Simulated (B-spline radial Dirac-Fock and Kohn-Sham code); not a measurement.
Ionisation of each subshell: Ac⁵⁸⁺

System: actinium as Ac⁵⁸⁺, [Ar] 3d10 4s2 4p1; nuclear rms radius 5.6697 fm (A = 227).

Input of the calculation (task.json; shells as n, l, electrons):

```json
{"items": [{
  "Z": 89,
  "q": 58,
  "cfg": [[1, 0, 2], [2, 0, 2], [2, 1, 6], [3, 0, 2], [3, 1, 6], [3, 2, 10], [4, 0, 2], [4, 1, 1]],
  "A": 227,
  "rrms": 5.6697,
  "do": ["binding"]
}]}
```

Run with: `python xray_run.py task.json out`

The computed values come from a radial atomic solver: Dirac-Fock ΔSCF + Breit + QED. Correlation and solid-state effects are left out. Energies are counted from the vacuum level.

All terms are in eV, carry their sign (relaxation lowers the binding energy) and add up to the binding energy; ⟨r⟩ is the mean radius of the orbital in the initial state.

| subshell | −ε (Koopmans) | relaxation | Gaunt | retardation | self-energy | vacuum polarisation | binding energy | ⟨r⟩ (bohr) |
| --- | --- | --- | --- | --- | --- | --- | --- | --- |
| 1s | 110968.3 | -59.06 | -471.99 | 44.73 | -298.93 | 71.19 | 110254.2 | 0.014 |
| 2s | 23396.3 | -21.74 | -57.79 | 4.52 | -48.01 | 10.94 | 23284.2 | 0.059 |
| 2p1/2 | 22644.3 | -26.62 | -96.62 | 9.42 | -3.52 | 1.12 | 22528.0 | 0.048 |
| 2p3/2 | 19375.9 | -21.88 | -62.78 | 14.51 | -4.39 | -0.34 | 19301.0 | 0.058 |
| 3s | 8275.6 | -3.93 | -13.02 | 1.16 | -11.74 | 2.64 | 8250.7 | 0.152 |
| 3p1/2 | 7942.5 | -4.81 | -21.07 | 1.86 | -1.19 | 0.30 | 7917.6 | 0.143 |
| 3p3/2 | 7155.0 | -3.69 | -13.64 | 3.27 | -1.26 | -0.10 | 7139.6 | 0.159 |
| 3d3/2 | 6648.4 | -5.29 | -10.15 | 1.08 | 0.70 | -0.12 | 6634.6 | 0.137 |
| 3d5/2 | 6485.1 | -4.78 | -7.45 | 1.17 | 0.28 | -0.11 | 6474.2 | 0.142 |
| 4s | 4030.8 | -0.39 | -4.61 | 0.51 | -3.98 | 0.90 | 4023.2 | 0.301 |
| 4p | 3721.0 | -0.36 | -5.51 | 1.10 | -0.43 | 0.01 | 3715.8 | 0.318 |

For the deepest level, K (1s), the Breit terms make up -0.388 % of the binding energy, QED -0.207 % and orbital relaxation -0.054 %.

Going to the tabulated ground configuration of the next ion removes an electron from N2,3 (4p), computed at 3715.8 eV. NIST lists 3893 ± 6 eV as the ionisation energy of this species (theoretical), +177.23 eV from the computed value. Where a p, d or f shell is open in either ion the computed value averages over both j values and all terms, while the table refers to the lowest levels; that difference holds spin-orbit splitting (largest in heavy or highly charged ions), term energies where several electrons share open shells, and correlation, and it can reach 10 % or more.
